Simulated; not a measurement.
Values are calculated unless marked as measured or tabulated.
All-electron atom: No+ in [Rn] 5f14 7s1 (the NIST ground configuration).

Code: a radial shooting solver on a logarithmic mesh with Libxc functionals. Model: scalar-relativistic Kohn-Sham, BP86, spin-polarised, spherical densities, point nucleus; open shells are filled with parallel spins first (spin-orbit coupling, left out, can overturn this in heavy ions).

Energy parts (eV):
part                       energy
total                  -995815.80
kinetic                1239501.71
electron-nucleus      -2583959.64
Hartree                 364298.62
exchange-correlation    -15656.49

Orbitals (lengths in bohr, moments of r in powers of bohr; <r^-3> diverges for s and p1/2):
orbital,occ.,eigenvalue (eV),<r^-3>,<r^2>,<r^4>
1s up,1,-150496.6,-,0.0001914,1.093e-07
1s down,1,-150496.6,-,0.0001914,1.093e-07
2s up,1,-29324.48,-,0.002822,0.00001417
2s down,1,-29324.48,-,0.002822,0.00001417
2p up,3,-23262.79,74870,0.002706,0.00001473
2p down,3,-23262.79,74870,0.002706,0.00001473
3s up,1,-7639.671,-,0.01817,0.0004996
3s down,1,-7639.671,-,0.01817,0.0004996
3p up,3,-5998.078,18930,0.02052,0.0006587
3p down,3,-5998.079,18930,0.02052,0.0006587
3d up,5,-4814.224,1885,0.01727,0.0005178
3d down,5,-4814.224,1885,0.01727,0.0005178
4s up,1,-2060.363,-,0.08211,0.009609
4s down,1,-2060.359,-,0.08211,0.009609
4p up,3,-1527.649,5254,0.09939,0.01431
4p down,3,-1527.644,5254,0.09939,0.01431
4d up,5,-1076.448,486.2,0.1073,0.01751
4d down,5,-1076.443,486.2,0.1073,0.01751
4f up,7,-626.1148,112.7,0.1006,0.01738
4f down,7,-626.1115,112.7,0.1006,0.01738
5s up,1,-481.0602,-,0.3315,0.1532
5s down,1,-481.0627,-,0.3315,0.1532
5p up,3,-309.4960,1379,0.4331,0.2664
5p down,3,-309.5000,1379,0.4331,0.2664
5d up,5,-153.6195,107.6,0.5824,0.5099
5d down,5,-153.6188,107.6,0.5824,0.5097
5f up,7,-12.9212,13.11,1.398,4.755
5f down,7,-12.8731,13.17,1.375,4.482
6s up,1,-71.2074,-,1.622,3.825
6s down,1,-71.1735,-,1.619,3.804
6p up,3,-32.8337,193.9,2.774,11.95
6p down,3,-32.6849,195.8,2.741,11.60
6d up,0,-6.4263,4.020,10.96,226.9
6d down,0,-5.7581,4.232,11.14,246.9
7s up,1,-10.3285,-,12.71,242.4
7s down,0,-9.4831,-,13.04,260.9
7p up,0,-5.4519,16.49,25.14,963.6

The highest occupied level is 7s up at -10.328 eV. The density falls to 0.001 e/bohr^3 at r = 4.28 bohr. Spin moment in Bohr magnetons: 1. For comparison, the ionisation energy in NIST's Atomic Spectra Database is 12.93 eV (theoretical). In exact Kohn-Sham theory the highest level is minus the ionisation energy, but local and semilocal functionals leave it too shallow, through self-interaction and a potential that decays too fast; potentials with the right tail come closer. Summed over all electrons, <r^2> = 64.59 bohr^2, which gives a Langevin (diamagnetic) susceptibility term of -51.2 x 10^-6 cm^3/mol.

Time and hardware: the run behind this took 0.46 s of wall time on one thread (processor not recorded).
